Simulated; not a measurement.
Species: H$_{2}$OSi, SMILES `O=[SiH2]` (charge 0, multiplicity 3).

**Question.** Give a relaxed geometry from B3LYP-D3(BJ)/def2-TZVP.

**Answer.** One answer among several that fit: the end point of this relaxation (other conformers can exist; outside a Z-matrix the atoms follow the SMILES, hydrogens last).
Z-matrix (Å, degrees):
```
Si
O 1 1.6595
H 1 1.5026 2 103.96
H 1 1.5026 3 109.51 2 -110.59
```
